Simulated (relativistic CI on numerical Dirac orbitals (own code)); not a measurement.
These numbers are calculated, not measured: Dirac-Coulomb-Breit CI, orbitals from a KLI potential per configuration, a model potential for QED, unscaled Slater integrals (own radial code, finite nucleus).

The strongest absorption lines from the ground level of an ion, among the configurations computed and to levels below about 287 eV (vacuum wavelength in Å, gf): 70.549 (1.2), 71.048 (1), 98.068 (6.2), 98.077 (9.1), 98.279 (3.5), 131.26 (2.3), 131.54 (4.1), 132.10 (0.81).

Problem. Which ion is it?
A. At¹⁷⁺
B. At¹⁹⁺
C. Fr²¹⁺
D. Tl¹⁵⁺

Solution. B. At¹⁹⁺ has 66 electrons and the ground level 4f14.5s2.5p4 3P_2; the strongest line goes to 4f14.5s2.5p3.5d 3D°_3. The pattern of lines fixes the number of electrons, and along that sequence the line energies rise steadily with the charge (about as its square where n changes within one kind of shell, about linearly where n is kept but much faster in heavy ions where fine structure, which grows about as Z⁴, sets the gap, and irregularly where shells cross), which fixes Z. Configurations outside the model, such as inner-shell arrays, can give stronger lines. At this charge energies of transitions that change n are usually good to better than 1 %, and those within a shell (Δn = 0) to a few per cent.

LS names give the leading component of a level, which can be under half, so a name can repeat, a term be missing and a line seem to break the LS rules.

Cost: the calculation behind this took 1.1 s of wall time on one thread of Arm Neoverse V1. The host was shared with other jobs, which can slow a run.
